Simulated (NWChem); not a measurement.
System: C3H6O2; SMILES CC1OCO1

NWChem printed, in part:

```
             Northwest Computational Chemistry Package (NWChem) 7.3.0
             --------------------------------------------------------

 CS  symmetry detected

                             Geometry "geometry" -> ""
                             -------------------------

 Output coordinates in angstroms (scale by  1.889725989 to convert to a.u.)

  No.       Tag          Charge          X              Y              Z
 ---- ---------------- ---------- -------------- -------------- --------------
    1 C                    6.0000     0.28117570    -1.74356894     0.00000000
    2 C                    6.0000    -0.47101481    -0.43009933     0.00000000
    3 O                    8.0000    -0.08179372     0.47640735    -1.02485325
    4 C                    6.0000     0.27193264     1.37629661     0.00000000
    5 O                    8.0000    -0.08179372     0.47640735     1.02485325
    6 H                    1.0000     1.35128813    -1.55416752     0.00000000
    7 H                    1.0000     0.01421362    -2.30690578     0.88928841
    8 H                    1.0000     0.01421362    -2.30690578    -0.88928841
    9 H                    1.0000    -1.56070653    -0.59627375     0.00000000
   10 H                    1.0000     1.33919146     1.63768250     0.00000000
   11 H                    1.0000    -0.34206192     2.28828267     0.00000000

 Effective nuclear repulsion energy (a.u.)     192.1640207976

      Symmetry information
      --------------------

 Group name             Cs
 Group number              2
 Group order               2
 No. of unique centers     9

                                Z-matrix (autoz)
                                --------

 Units are Angstrom for bonds and degrees for angles

      Type          Name      I     J     K     L     M      Value
      ----------- --------  ----- ----- ----- ----- ----- ----------
    1 Stretch                  1     2                       1.51360
    2 Stretch                  1     6                       1.08674
    3 Stretch                  1     7                       1.08603
    4 Stretch                  1     8                       1.08603
    5 Stretch                  2     3                       1.42252
    6 Stretch                  2     5                       1.42252
    7 Stretch                  2     9                       1.10229
    8 Stretch                  3     4                       1.40899
    9 Stretch                  4     5                       1.40899
   10 Stretch                  4    10                       1.09880
   11 Stretch                  4    11                       1.09941
   12 Bend                     1     2     3               114.64660
   13 Bend                     1     2     5               114.64660
   14 Bend                     1     2     9               111.12805
   15 Bend                     2     1     6               109.76171
   16 Bend                     2     1     7               109.14557
   17 Bend                     2     1     8               109.14557
   18 Bend                     2     3     4                87.22918
   19 Bend                     2     5     4                87.22918
   20 Bend                     3     2     5                92.18289
   21 Bend                     3     2     9               111.50328
   22 Bend                     3     4     5                93.33245
   23 Bend                     3     4    10               113.31424
   24 Bend                     3     4    11               112.92909
   25 Bend                     5     2     9               111.50328
   26 Bend                     5     4    10               113.31424
   27 Bend                     5     4    11               112.92909
   28 Bend                     6     1     7               109.41797
   29 Bend                     6     1     8               109.41797
   30 Bend                     7     1     8               109.93905
   31 Bend                    10     4    11               110.18879
   32 Torsion                  1     2     3     4        -119.68796
   33 Torsion                  1     2     5     4         119.68796
   34 Torsion                  2     3     4     5           1.23457
   35 Torsion                  2     3     4    10         118.41452
   36 Torsion                  2     3     4    11        -115.40411
   37 Torsion                  2     5     4     3          -1.23457
   38 Torsion                  2     5     4    10        -118.41452
   39 Torsion                  2     5     4    11         115.40411
   40 Torsion                  3     2     1     6          52.43491
   41 Torsion                  3     2     1     7         172.34713
   42 Torsion                  3     2     1     8         -67.47731
   43 Torsion                  3     2     5     4           1.22164
   44 Torsion                  4     3     2     5          -1.22164
   45 Torsion                  4     3     2     9         112.93797
   46 Torsion                  4     5     2     9        -112.93797
   47 Torsion                  5     2     1     6         -52.43491
   48 Torsion                  5     2     1     7          67.47731
   49 Torsion                  5     2     1     8        -172.34713
   50 Torsion                  6     1     2     9         180.00000
   51 Torsion                  7     1     2     9         -60.08778
   52 Torsion                  8     1     2     9          60.08778

                           NWChem Geometry Optimization
                           ----------------------------

[...]

      ----------------------
      Optimization converged
      ----------------------

  Step       Energy      Delta E   Gmax     Grms     Xrms     Xmax
  ---- ---------------- -------- -------- -------- -------- --------
@    9    -267.83204691 -3.2D-08  0.00002  0.00000  0.00012  0.00033
                                     ok       ok       ok       ok

                                Z-matrix (autoz)
                                --------

 Units are Angstrom for bonds and degrees for angles

[...]

 Rotational Constants
 --------------------
 A=   0.370483 cm-1  (  0.533030 K)
 B=   0.167056 cm-1  (  0.240351 K)
 C=   0.134025 cm-1  (  0.192828 K)

 Temperature                      =   298.15K
 frequency scaling parameter      =   1.0000

 Zero-Point correction to Energy  =   57.512 kcal/mol  (  0.091651 au)
 Thermal correction to Energy     =   60.633 kcal/mol  (  0.096625 au)
 Thermal correction to Enthalpy   =   61.225 kcal/mol  (  0.097568 au)

 Total Entropy                    =   71.036 cal/mol-K
   - Translational                =   38.805 cal/mol-K (mol. weight =  74.0368)
   - Rotational                   =   24.768 cal/mol-K (symmetry #  =        1)
   - Vibrational                  =    7.464 cal/mol-K

 Cv (constant volume heat capacity) =   16.550 cal/mol-K
   - Translational                  =    2.979 cal/mol-K
   - Rotational                     =    2.979 cal/mol-K
   - Vibrational                    =   10.591 cal/mol-K

[normal modes left out]

 ----------------------------------------------------------------------------
 Normal Eigenvalue ||           Projected Infra Red Intensities
  Mode   [cm**-1]  || [atomic units] [(debye/angs)**2] [(KM/mol)] [arbitrary]
 ------ ---------- || -------------- ----------------- ---------- -----------
    1       -0.000 ||    0.000003           0.000         0.003       0.001
    2       -0.000 ||    0.000010           0.000         0.010       0.004
    3        0.000 ||    0.000038           0.001         0.037       0.013
    4        0.000 ||    0.000000           0.000         0.000       0.000
    5        0.000 ||    0.000000           0.000         0.000       0.000
    6        0.000 ||    0.000041           0.001         0.040       0.014
    7      142.353 ||    0.007053           0.163         6.875       2.444
    8      227.386 ||    0.000693           0.016         0.675       0.240
    9      349.196 ||    0.002450           0.057         2.388       0.849
   10      494.017 ||    0.009255           0.214         9.023       3.207
   11      818.280 ||    0.002674           0.062         2.607       0.926
   12      907.388 ||    0.029751           0.686        29.003      10.309
   13      958.993 ||    0.011966           0.276        11.665       4.146
   14     1048.915 ||    0.027958           0.645        27.254       9.688
   15     1087.604 ||    0.035332           0.815        34.444      12.243
   16     1108.205 ||    0.000806           0.019         0.786       0.279
   17     1127.373 ||    0.039737           0.917        38.737      13.769
   18     1156.765 ||    0.239338           5.522       233.318      82.933
   19     1173.777 ||    0.023150           0.534        22.568       8.022
   20     1199.354 ||    0.036430           0.840        35.514      12.623
   21     1289.189 ||    0.008312           0.192         8.103       2.880
   22     1373.709 ||    0.003781           0.087         3.686       1.310
   23     1418.648 ||    0.034866           0.804        33.989      12.082
   24     1426.106 ||    0.067181           1.550        65.491      23.279
   25     1458.163 ||    0.000227           0.005         0.221       0.079
   26     1462.186 ||    0.045565           1.051        44.419      15.789
   27     1557.918 ||    0.002280           0.053         2.222       0.790
   28     2988.468 ||    0.158213           3.650       154.234      54.822
   29     3001.564 ||    0.074152           1.711        72.287      25.694
   30     3050.667 ||    0.073408           1.694        71.562      25.436
   31     3067.838 ||    0.002897           0.067         2.824       1.004
   32     3172.236 ||    0.005440           0.126         5.303       1.885
   33     3183.207 ||    0.009349           0.216         9.114       3.239
 ----------------------------------------------------------------------------
```

Level: PBE0/def2-SVP. 

Question: Reconstruct the input file.

Answer: One answer among several that fit: the input that was run:
```
start job
memory heap 200 mb stack 900 mb global 1100 mb
geometry units angstroms
  C     -1.708257     0.583370     0.021020
  C     -0.498367    -0.272457     0.328785
  O      0.208915    -0.733450    -0.816121
  C      1.329833    -0.039963    -0.318261
  O      0.632277     0.447871     0.804540
  H     -1.424877     1.394574    -0.644305
  H     -2.097972     0.995426     0.947185
  H     -2.465334    -0.029633    -0.459099
  H     -0.760932    -1.103774     1.003332
  H      1.683067     0.754766    -0.989823
  H      2.161424    -0.706929    -0.049336
end
basis spherical
  * library def2-svp
end
dft
  xc pbe0
  iterations 150
end
driver
  maxiter 120
end
task dft optimize
task dft freq
```
